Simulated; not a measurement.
Consider the ligand exchange at a B–C bond: `CBBF` + H–F → `FBBF` + CH₄.

Isolated molecules relaxed with PBE0-D4/def2-TZVP; ΔE leaves out vibrations. CBS: MP2 limit from def2 TZ/QZ plus the TZ coupled-cluster correction, frozen cores. This one scheme is used for every species. Functionals use def2-TZVPP. Each species was taken in one conformer, which may not be the lowest.

`CBBF`:

```xyz
9

C     0.396   -0.832    0.897
B     0.093   -0.251   -0.516
B    -0.687    1.212   -0.805
F    -0.032    2.369   -0.871
H     1.454   -0.561    1.058
H    -0.164   -0.403    1.730
H     0.368   -1.922    0.949
H     0.454   -0.898   -1.466
H    -1.882    1.286   -0.975
```

H–F:

Cartesian coordinates in Å:
```
F 0.398 -0.021 0.230
H -0.398 0.021 -0.230
```

`FBBF`:

Cartesian coordinates in Å:
```
F 1.823 -0.427 0.317
B 0.792 0.139 -0.295
B -0.805 -0.147 0.252
F -1.388 0.696 1.094
H 1.059 0.815 -1.256
H -1.482 -1.076 -0.113
```

CH₄:

```xyz
5

C     0.000    0.000    0.000
H     0.600    0.559    0.718
H     0.276    0.295   -1.012
H    -1.056    0.213    0.165
H     0.180   -1.067    0.130
```

```json
{"level": "PBE-D4", "ΔE (kJ/mol)": "-126.5"}
{"level": "B97M-V", "ΔE (kJ/mol)": "-134.2"}
{"level": "PBE0-D4", "ΔE (kJ/mol)": "-125.4"}
{"level": "BLYP", "ΔE (kJ/mol)": "-143.2"}
{"level": "HF/def2-TZVPP", "ΔE (kJ/mol)": "-149.5"}
{"level": "HF/def2-QZVPP", "ΔE (kJ/mol)": "-149.5"}
{"level": "SCS-MP2/def2-QZVPP", "ΔE (kJ/mol)": "-133.7"}
{"level": "HF/CBS(def2)", "ΔE (kJ/mol)": "-149.5"}
```

Task: What does CCSD(T)/CBS give? (Best estimate.)

Result: the program gave: -127.9 kJ/mol. The listed levels differ from it by 1.4, -6.3, 2.5, -15.3, -21.6, -21.6, -5.8, -21.6 kJ/mol.

Largest T1 diagnostic among the species: 0.014.

In def2-TZVPP, CCSD(T) changes the Hartree–Fock value by +16.7 kJ/mol (the triples alone add +0.8 kJ/mol) and MP2 changes it by +18.7 kJ/mol. At CCSD(T), def2-SVP lies −26.6 kJ/mol from the extrapolated value and def2-TZVPP −4.9 kJ/mol.

CCSD(T)/CBS has its own doubt, a few kJ/mol and more with outer-core shells, so smaller differences from it don't rank the levels.

Wall-clock times of runs on species here (2 to 9 atoms): CCSD(T)/def2-SVP single point (4 runs), 0.15 to 1.8 s each; PBE-D4/def2-TZVPP single point (4 runs), 0.2 to 1.8 s each; CCSD(T)/def2-QZVPP single point (2 runs), 0.75 to 4.8 s each; CCSD(T)/def2-TZVPP single point (4 runs), 0.25 to 40 s each; MP2/def2-QZVPP single point (2 runs), 7 to 12 s each; PBE0-D4/def2-TZVP vibrational analysis (4 runs), 1.2 to 72 s each. They ran on 2 threads of Arm Neoverse V2 (where recorded). Some hosts were shared, and the program was a development build.
